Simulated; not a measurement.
A set of 12 reactions (group exchange), with CCSD(T)/CBS values in kJ/mol:

| reaction | ΔE |
| --- | --- |
| `O[SiH2]S` + `O=CO[SiH3]` → `O=CO[SiH2][SiH2]O` + H₂S | 65.7 |
| `C=CCC1CO1` + CH₄ → `C=CCC` + `C1CO1` | 25.4 |
| `CBCOC` + `CCCSC` → `CCCSCC` + `BCOC` | 52.2 |
| `F[SiH2]I` + `FC[SiH3]` → `F[SiH2]C(F)[SiH3]` + HI | 97.4 |
| `[SnH3][SnH3]` + `Fc1ccccc1` → `[SnH3][c]1ccccc1` + `[F][SnH3]` | -39.5 |
| `CC([SiH3])(Cl)Cl` + `NBCN` → `NBC(N)[SiH3]` + `CC(Cl)Cl` | -12.9 |
| `[CH3][SnH2][SiH3]` + `C=NC(N)(F)F` → `NC(F)(F)[SiH3]` + `C=[N][SnH2][CH3]` | 58.6 |
| `CC[SiH]([SiH3])Cl` + `CCCOC` → `CO[SiH]([SiH3])Cl` + `CCCCC` | -129.7 |
| `FC[Se][SiH3]` + GeH₄ → `[SiH3][Se][GeH3]` + `CF` | -107.4 |
| `C=NB(F)Br` + `O[SiH3]` → `O[SiH2]B(F)Br` + `C=N` | 90.0 |
| `NB[SiH2]Cl` + `BC1C=N1` → `B[SiH](Cl)BN` + `C1=NC1` | 31.6 |
| `[SiH3][GeH2][SiH2][SiH2][GeH3]` + `FCCl` → `ClC[SiH2][GeH3]` + `F[SiH2][GeH2][SiH3]` | -177.8 |

Isolated molecules relaxed with PBE0-D4/def2-TZVP; ΔE leaves out vibrations. CBS: MP2 limit from def2 TZ/QZ plus the TZ coupled-cluster correction, frozen cores. This one scheme is used for every species. DFT in def2-TZVPP. B3LYP here is the variant with VWN-RPA as its local correlation; programs differ in this. Elements past krypton have def2 core potentials. For Br, Ge, I, Se, Sn outer-core shells are correlated without core-valence functions, which leaves a few kJ/mol of doubt a bond. Scalar relativity is left out up to krypton. Each species was taken in one conformer, which may not be the lowest.

Question: Give the mean, mean absolute and largest difference (level minus CCSD(T)/CBS, kJ/mol) for: PBE-D4, PBE0-D4, ωB97X-V, B2PLYP, PBE, r2SCAN, PBE0, B3LYP, HF/def2-TZVPP, SCS-MP2/def2-TZVPP, CCSD(T)/def2-TZVPP, HF/def2-QZVPP, HF/CBS(def2), MP2/CBS(def2). (Best estimate.)

Answer: Computed: 
```json
{"level": "PBE-D4", "mean": "5.5", "mean absolute": "9.9", "largest": "32.8"}
{"level": "PBE0-D4", "mean": "5.4", "mean absolute": "8.6", "largest": "25.3"}
{"level": "ωB97X-V", "mean": "2.3", "mean absolute": "4.7", "largest": "10.2"}
{"level": "B2PLYP", "mean": "2.1", "mean absolute": "3.5", "largest": "10.5"}
{"level": "PBE", "mean": "6.2", "mean absolute": "9.7", "largest": "26.8"}
{"level": "r2SCAN", "mean": "5.2", "mean absolute": "6.2", "largest": "19.1"}
{"level": "PBE0", "mean": "6.0", "mean absolute": "8.9", "largest": "27.8"}
{"level": "B3LYP", "mean": "3.7", "mean absolute": "5.4", "largest": "19.6"}
{"level": "HF/def2-TZVPP", "mean": "1.6", "mean absolute": "9.1", "largest": "16.4"}
{"level": "SCS-MP2/def2-TZVPP", "mean": "-0.2", "mean absolute": "4.5", "largest": "-10.6"}
{"level": "CCSD(T)/def2-TZVPP", "mean": "0.7", "mean absolute": "2.5", "largest": "-7.2"}
{"level": "HF/def2-QZVPP", "mean": "0.9", "mean absolute": "9.2", "largest": "-19.0"}
{"level": "HF/CBS(def2)", "mean": "0.8", "mean absolute": "9.2", "largest": "-19.5"}
{"level": "MP2/CBS(def2)", "mean": "0.2", "mean absolute": "6.2", "largest": "-12.2"}
```

The largest T1 diagnostic in the set is 0.016, for `O=CO[SiH3]` (customary mark 0.02).

CCSD(T)/CBS is a level of theory with its own doubt, and the functionals carry their triple-zeta basis error, so these figures describe this set and don't rank the functionals.

Wall-clock times of runs on species here (2 to 18 atoms): PBE-D4/def2-TZVPP single point (48 runs), 0.2 to 17 s each on 2 to 4 threads, plus one NVIDIA H100 GPU for 6 of the runs; PBE0-D4/def2-TZVPP single point (48 runs), 0.25 to 28 s each on 2 to 4 threads, plus one NVIDIA H100 GPU for 6 of the runs; CCSD(T)/def2-QZVPP single point (7 runs), 2.6 to 33 s each on 2 to 4 threads; MP2/def2-QZVPP single point (41 runs), 3.3 to 47 s each on 2 to 4 threads, plus one NVIDIA H100 GPU for 6 of the runs; CCSD(T)/def2-TZVPP single point (48 runs), 0.3 s to 14 min each on 2 to 4 threads, plus one NVIDIA H100 GPU for 6 of the runs; PBE0-D4/def2-TZVP vibrational analysis (34 runs), 1.7 s to 5.3 min each on 2 to 4 threads, plus one NVIDIA H100 GPU for one of the runs. They ran on various AMD EPYC, Arm Neoverse and Intel Xeon processors (where recorded). Some hosts and some GPUs were shared, so the times are rough. The program was a development build.
